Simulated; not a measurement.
The numbers below are computed, except where a source is named.
Charge is removed step by step from the 5s1/2 level of neutral moscovium, starting from [Rn] 5f14 6d10 7s2 7p3. Code: a radial shooting solver on a logarithmic mesh with Libxc functionals. Model: Dirac Kohn-Sham, LDA (Slater exchange, Perdew-Wang correlation), spin-unpolarised, spherical densities, point nucleus; open shells fill j = l - 1/2 first.

| removed (e) | E - E(0) (eV) | eigenvalue (eV) | E minus straight line (eV) |
|---|---|---|---|
| 0 | 0.000 | -894.95 | 0.000 |
| 0.1 | 89.631 | -897.68 | -1.265 |
| 0.2 | 179.54 | -900.44 | -2.255 |
| 0.3 | 269.72 | -903.23 | -2.968 |
| 0.4 | 360.18 | -906.04 | -3.401 |
| 0.5 | 450.93 | -908.87 | -3.552 |
| 0.6 | 541.96 | -911.72 | -3.418 |
| 0.7 | 633.27 | -914.60 | -2.998 |
| 0.8 | 724.88 | -917.49 | -2.290 |
| 0.9 | 816.77 | -920.41 | -1.291 |
| 1 | 908.96 | -923.34 | 0.000 |

Removing the whole electron costs 908.96 eV by Delta-SCF, against 894.95 eV from minus the eigenvalue at the starting occupation. Slater's transition state (half an electron removed) gives 908.87 eV. Integrating minus the eigenvalue over the occupation (Janak's theorem) gives 908.96 eV. The mean slope of the eigenvalue, de/dn, is 28.4 eV per electron.

Time and hardware: 11 timed runs behind this took 0.24 to 0.43 s of wall time each (median 0.29 s), on one thread (processor not recorded).
